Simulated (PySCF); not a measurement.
## Dipole moment and polarisability of `C=C1CC[C@@]1(C)N`

C₆H₁₁N.
Cartesian coordinates in Å at the GFN2-xTB level; atoms count from 1:
```xyz
18
C6H11N angstrom
C      1.6301    0.6357   -1.2625
C      0.8520   -0.0605   -0.4603
C      0.9526   -1.4197    0.1760
C     -0.2662   -1.0727    1.0509
C     -0.4463    0.2551    0.2746
C     -1.6683    0.2779   -0.6361
N     -0.4692    1.4279    1.1273
H      2.5566    0.2394   -1.6458
H      1.3715    1.6338   -1.5775
H      0.7783   -2.2366   -0.5241
H      1.8821   -1.6146    0.7104
H     -1.1060   -1.7592    0.9830
H     -0.0229   -0.9111    2.0982
H     -2.5662    0.3754   -0.0308
H     -1.7240   -0.6372   -1.2195
H     -1.6125    1.1215   -1.3214
H     -0.5310    2.2710    0.5670
H      0.3808    1.4802    1.6788
```

Level: PBE0/def2-SVPD (PySCF), static field, nuclei fixed, core orbitals frozen in the response. The polarisability tensor in these axes (au):

```
x   81.51  0.72 -8.16
y    0.72 79.39 -5.92
z   -8.16 -5.92 75.94
```

Q: Give the principal values, the mean and the anisotropy Δα = √{½[(α1 − α2)² + (α2 − α3)² + (α1 − α3)²]}.

A: Principal values 68.23, 79.42 and 89.20 au; mean 78.95 au = 11.70 Å³ = 13.02 × 10⁻⁴⁰ C²·m²/J; Δα = 18.17 au (23 % of the mean).

Q: What is the dipole moment, and where does it point?

A: (0.67, -0.10, -0.41) D, 0.79 D in size, pointing from the negative to the positive side. Measured along this direction, the outermost atoms are H14 at the negative end and H8 at the positive end.

Q: Refractivity n − 1 of an ideal gas of it at 400 K and 1 atm, from the electronic α?

A: N = p/kT = 1.8347 × 10¹⁹ cm⁻³, so n − 1 = 2π × N × 11.70 × 10⁻²⁴ cm³ = 1349 × 10⁻⁶ at long wavelengths, for an ideal gas.

Q: Give the eigenvalues of the traceless quadrupole moment Θ = ½Σq(3rr − r²1), origin at the centre of nuclear charge.

A: -6.45, 2.00, 4.45 D·Å. The values depend on the origin, since the dipole doesn't vanish. The electronic extent ⟨r²⟩ about the same centre is 738 bohr², a root-mean-square distance of 1.96 Å for the 54 electrons.

Q: Form Σ f/ω² (atomic units) for the 6 lowest TDDFT singlets, given as eV and f, and set it beside the mean polarisability, which is this sum over all singlets: 5.63, 0.0275; 6.16, 0.0141; 6.81, 0.1052; 6.92, 0.1666; 7.03, 0.0067; 7.27, 0.0123.

A: They add up to 5.45 au, 6.9 % of the 78.95 au; the largest single term is 2.58 au, from the state at 6.92 eV. Terms in order: 0.64, 0.28, 1.68, 2.58, 0.10, 0.17 au. Higher excitations give the rest. The strengths listed sum to 0.333.

Q: Rayleigh depolarisation ratio (linearly polarised light, static tensor)?

A: ρ = 3Δα²/(45ᾱ² + 4Δα²) = 990.3/(280486 + 1320.4) = 0.00351.

Q: Molar refractivity from α?

A: Lorentz–Lorenz: R = (4π/3)N_A α = 2.5225 cm³/(mol·Å³) × 11.70 Å³ = 29.5 cm³/mol, in the limit of long wavelengths.

One conformer (not necessarily the lowest) at the GFN2-xTB geometry, without solvent, vibrations or thermal averaging.

The run behind these numbers computed excited states as well. On one thread of an Arm Neoverse N1, on a shared host, this took 60 s of wall time.
